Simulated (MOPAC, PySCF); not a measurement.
Intermolecular potential of C4H12O3Si ··· H3N (SMILES CO[Si](C)(OC)OC and N). Monomers: optimised at B3LYP-D3(BJ) (def2-SVP and def2-TZVP), held rigid. Orientation: lowest of the rigid-body minima from ten starts at GFN2-xTB. R is the distance of the centres of mass, along which the second monomer moves. The table gives interaction energies.

```tsv
R / Å	A	B	C
3.16	-0.89	-4.62	0.36
3.32	-2.55	-5.62	-1.52
3.53	-3.36	-5.59	-1.94
3.69	-3.42	-5.09	-1.79
3.95	-3.07	-4.07	-1.46
4.20	-2.53	-3.19	-1.18
4.53	-1.78	-2.26	-0.93
5.05	-0.94	-1.22	-0.73
5.74	-0.47	-0.56	-0.53
6.74	-0.26	-0.28	-0.33
8.07	-0.15	-0.16	-0.19
```

Energies in kcal/mol.

### Question
Which curve belongs to which method? The methods are AM1, restricted, heats of formation (MOPAC); restricted B3LYP/6-31G*, spherical d, no counterpoise correction run with PySCF; restricted M06-2X/6-31G*, spherical d, no counterpoise correction (PySCF 2.14.0).

### Answer
A is RKS-B3LYP/6-31G*; B is RKS-M06-2X/6-31G*; C is AM1.
